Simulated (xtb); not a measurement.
The xtb input:
```
$ xtb mol.xyz --gfn 2 --uhf 2 --hess --json

# file mol.xyz
1

O      0.00000000     0.00000000     0.00000000
```

Question: Give the total energy at the level GFN2-xTB.

Answer: -7.535214 Ry
